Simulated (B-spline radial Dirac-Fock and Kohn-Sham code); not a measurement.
**At³⁺: scattering cross sections and density moments**

System: the At³⁺ ion, configuration [Xe] 4f14 5d10 6s2 6p2, inside a Watson sphere of charge -3 and radius 1.6 Å (a model of the Madelung potential; inside it an electron's potential energy is raised by 27.0 eV).

Model: relativistic Hartree-Fock (Dirac-Fock) wave functions, averaged over the configuration. Program: an atomic code on a B-spline grid.

- Sum of ⟨r⟩: 43.02 bohr
- Sum of ⟨r²⟩: 49.29 bohr²
- Sum of ⟨1/r⟩: 684.30 per bohr
- Langevin diamagnetic susceptibility: -39.0 × 10⁻⁶ cm³/mol
- Lamb shielding (α²/3)Σ⟨1/r⟩: 12150 ppm

Coherent scattering is the Thomson cross section weighted by f₀², without anomalous dispersion; incoherent scattering is Klein-Nishina weighted by S. The Lamb formula is the non-relativistic shielding expression. Electron correlation is left out.

| hν (keV) | coherent (b) | incoherent (b) | incoherent per electron (b) |
| --- | --- | --- | --- |
| 1 | 4351 | 0.8018 | 0.00978 |
| 5 | 2991 | 7.601 | 0.0927 |
| 10 | 1840 | 14.36 | 0.175 |
| 17.4793 | 1034 | 21.05 | 0.257 |
| 20 | 876.9 | 22.65 | 0.276 |
| 50 | 247.2 | 31.96 | 0.390 |
| 100 | 80.52 | 33.73 | 0.411 |
| 500 | 4.369 | 23.08 | 0.281 |

Incoherent scattering overtakes coherent scattering between 100 and 500 keV.

Values without a named source are computed, but for edge energies of neutral atoms, which are taken from tables.
